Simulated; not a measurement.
The numbers below are computed, except where a source is named.
Problem. Coulomb parameter of the 3d shell of the nickel ion Ni2+ in the model configuration [Ar] 3d7 4s1, as a second difference U = [E(n + 0.25) + E(n - 0.25) - 2 E(n)] / (0.25)^2 with all orbitals relaxed. "Bare": the charge of the atom changes with n. "Screened": the 4s shell takes up the change at fixed total charge, which measures U(3d,3d) + U(4s,4s) - 2 U(3d,4s). Code: a radial shooting solver on a logarithmic mesh with Libxc functionals. Model: scalar-relativistic Kohn-Sham, PBEsol, spin-unpolarised, spherical densities, finite nucleus; Fermi nuclear charge, rms radius 3.7757 fm. Estimate both.

Solution. U(bare) = 18.619 eV, U(screened by 4s) = 4.674 eV, against the Slater integral F0(3d,3d) = 27.687 eV with frozen orbitals.

Run times: 5 timed runs behind this needed 0.06 s of wall time each, on one thread (processor not recorded).
